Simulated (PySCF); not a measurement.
An unknown gives this computed stick spectrum. The calculation used TDDFT CAM-B3LYP/def2-SVPD, vertical, gas phase, core orbitals frozen in the response in PySCF. Geometries: GFN2-xTB, one conformer each.

```json
{"state": "S1", "E (eV)": "7.42", "f": "0.0071", "main configurations (H = HOMO, L = LUMO)": "H→L (85%), H→L+2 (9%)"}
{"state": "S2", "E (eV)": "7.89", "f": "0.011", "main configurations (H = HOMO, L = LUMO)": "H→L+1 (43%), H→L+3 (30%), H→L+2 (20%)"}
{"state": "S3", "E (eV)": "8.08", "f": "0.0001", "main configurations (H = HOMO, L = LUMO)": "H→L+4 (86%)"}
{"state": "S4", "E (eV)": "8.21", "f": "0.016", "main configurations (H = HOMO, L = LUMO)": "H→L+5 (35%), H→L+3 (28%), H→L+1 (26%)"}
{"state": "S5", "E (eV)": "8.26", "f": "0.137", "main configurations (H = HOMO, L = LUMO)": "H→L+2 (50%), H→L+3 (19%), H→L (11%)"}
{"state": "S6", "E (eV)": "8.27", "f": "0.058", "main configurations (H = HOMO, L = LUMO)": "H-1→L (70%), H-1→L+1 (16%)"}
{"state": "S7", "E (eV)": "8.40", "f": "0.046", "main configurations (H = HOMO, L = LUMO)": "H-2→L (52%), H→L+2 (12%), H→L+5 (10%)"}
{"state": "S8", "E (eV)": "8.44", "f": "0.060", "main configurations (H = HOMO, L = LUMO)": "H→L+5 (40%), H-2→L (16%), H→L+1 (14%)"}
```

Triplets computed (Tamm–Dancoff): 7.12, 7.59, 7.81 eV.

Orbital energies (eV): HOMO-3 -10.61, HOMO-2 -10.04, HOMO-1 -9.91, HOMO -9.06, LUMO 1.28, LUMO+1 1.69, LUMO+2 1.75.

Question: Which candidate is it? All have the formula C5H12Si.
A. `C=C[SiH2]CCC`
B. `C[Si](C)(C)C=C`
C. `C1[C@H](C[C@H]1C)[SiH3]`

Answer: C. Its S1, at 7.42 eV, is the highest among the candidates; the nearest of the others has S1 at 6.74 eV. S1 is HOMO→LUMO (85%), HOMO→LUMO+2 (9%). Löwdin shares by element: HOMO carbon 50% or more, silicon 17% (atoms not listed hold the other 33%); LUMO silicon 30%, carbon 12% or more, hydrogen 6% or more (atoms not listed hold the other 52%). At the same level the other candidates give, for their lowest levels:
- `C=C[Si](C)(C)C`: 6.61 eV (f 0.005); 7.20 eV (f 0.416); 7.49 eV (f 0.089); 7.83 eV (f 0.024); 8.03 eV (f 0.020); T1 4.35 eV; HOMO -8.98, LUMO 0.98 eV
- `C=C[SiH2]CCC`: 6.74 eV (f 0.014); 7.25 eV (f 0.498); 7.51 eV (f 0.029); 7.75 eV (f 0.005); 8.05 eV (f 0.019); T1 4.36 eV; HOMO -9.05, LUMO 0.90 eV

Timing: 3 timed runs behind this (TDDFT CAM-B3LYP/def2-SVPD; inputs of 18 atoms) needed 53 to 69 s of wall time each, on one thread of Intel Xeon Platinum 8259CL (where recorded). Some hosts were shared, so the times are rough.
